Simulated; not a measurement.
Two members of one family (Series CuX(IMe)), computed with an electronic-structure code in the gas phase. Binding counts from free atoms in the multiplicity of their measured ground term, without zero-point energy. Names give formal oxidation states. A dash marks a value that wasn't run or was left out as unsound. The structures are stationary points that may keep the symmetry of their start. Remarks come from the PBE and PBE0 runs and from stability tests at other levels; not every state was tested. HOMO above LUMO (over both spins in singlets and doublets, within one spin in higher multiplets; at PBE or PBE0), or a gap under 0.15 eV within one spin, warns that the state may not be the lowest or that an electron is smeared out.

First: Cu(IMe)F (singlet, charge 0, PBE-D4/def2-SVP geometry).

Cartesian coordinates in Å:
```
Cu -1.443 0.535 -1.804
C -0.319 0.117 -0.396
N 0.444 -1.014 -0.227
C 0.478 -2.101 -1.189
C 1.163 -0.971 0.958
C 0.851 0.221 1.562
N -0.049 0.865 0.726
C -0.645 2.166 0.977
H 1.495 -2.224 -1.612
H 0.160 -3.054 -0.718
H -0.227 -1.844 -2.004
H 1.830 -1.777 1.276
H 1.193 0.653 2.508
H -1.321 2.387 0.130
H -1.230 2.156 1.919
H 0.134 2.952 1.040
F -2.513 0.933 -3.147
```

```
              level  HOMO (eV)  LUMO (eV)  gap (eV)  vertical IE (eV)  vertical triplet (eV)  binding per atom (eV)
    PBE-D4/def2-SVP      -4.30      -1.03      3.27                 –                      –                   4.51
   PBE-D4/def2-TZVP      -4.83      -1.34      3.49              7.94                   3.88                   4.44
  BLYP-D4/def2-TZVP      -4.75      -1.23      3.52              7.86                      –                   4.30
r2SCAN-D4/def2-TZVP      -4.89      -1.19      3.70                 –                   3.84                   4.29
   PBE0-D4/def2-SVP      -5.72      -0.15      5.57                 –                      –                   4.37
```

Metal–donor distances: 1 × C 1.85 Å, 1 × F 1.76 Å.

Second: Cu(IMe)(CN) (singlet, charge 0, PBE-D4/def2-SVP geometry).

```tsv
atom	x (Å)	y (Å)	z (Å)
Cu1	-1.306	-1.629	0.222
C2	-0.128	-0.157	0.019
N3	0.027	0.917	0.854
C4	-0.732	1.093	2.082
C5	0.989	1.794	0.379
C6	1.458	1.260	-0.795
N7	0.765	0.075	-0.993
C8	0.947	-0.822	-2.124
H9	-0.057	1.118	2.961
H10	-1.323	2.030	2.047
H11	-1.421	0.233	2.179
H12	1.261	2.715	0.903
H13	2.218	1.624	-1.493
H14	0.258	-1.677	-1.989
H15	0.706	-0.307	-3.074
H16	1.989	-1.197	-2.163
C17	-2.460	-3.077	0.426
N18	-3.191	-3.994	0.558
```

**Question.** Estimate how these quantities change from the first to the second (second minus first).

**Answer.** 
| level | Δ HOMO (eV) | Δ LUMO (eV) | Δ gap (eV) | Δ vertical IE (eV) | Δ vertical triplet (eV) | Δ binding per atom (eV) |
| --- | --- | --- | --- | --- | --- | --- |
| PBE-D4/def2-SVP | -0.81 | -0.52 | 0.29 | – | – | 0.22 |
| PBE-D4/def2-TZVP | -0.57 | -0.46 | 0.11 | 0.42 | 0.18 | 0.21 |
| BLYP-D4/def2-TZVP | -0.58 | -0.45 | 0.13 | 0.40 | – | 0.21 |
| r2SCAN-D4/def2-TZVP | -0.60 | -0.47 | 0.13 | – | 0.19 | 0.18 |
| PBE0-D4/def2-SVP | -0.80 | -0.47 | 0.32 | – | – | 0.21 |

Metal–donor distances: 2 × C 1.86 to 1.90 Å. Remarks: gap within one spin near zero at PBE or PBE0 (+1 doublet), gap within one spin near zero at PBE or PBE0 (triplet).

Wall-clock times with 17 to 18 atoms in the input: PBE-D4/def2-SVP single point (2 runs), 4.5 to 4.6 s each on 2 to 4 threads; PBE0-D4/def2-SVP single point (3 runs), 7.5 to 30 s each on 2 to 4 threads; BLYP-D4/def2-TZVP single point (5 runs), 6 to 39 s each on 2 to 4 threads, plus one NVIDIA H100 GPU for 3 of the runs; r2SCAN-D4/def2-TZVP single point (4 runs), 6.5 to 73 s each on 2 to 4 threads, plus one NVIDIA H100 GPU for 2 of the runs; PBE-D4/def2-TZVP single point (7 runs), 7.5 to 41 s each on 2 to 4 threads, plus one NVIDIA H100 GPU for 4 of the runs; PBE-D4/def2-SVP relaxation (2 runs), 14 to 16 s each on 2 to 4 threads, plus one NVIDIA H100 GPU for one of the runs; PBE0-D4/def2-TZVP single point (2 runs), 8.5 to 28 s each on 2 to 4 threads, plus one NVIDIA H100 GPU for one of the runs. They ran on 2 to 4 threads of AMD EPYC 7R13 or Intel Xeon Platinum 8259CL, plus one NVIDIA H100 GPU for 11 of the runs. This isn't a like-for-like benchmark. The hosts and some GPUs were shared, and the program was a development build.
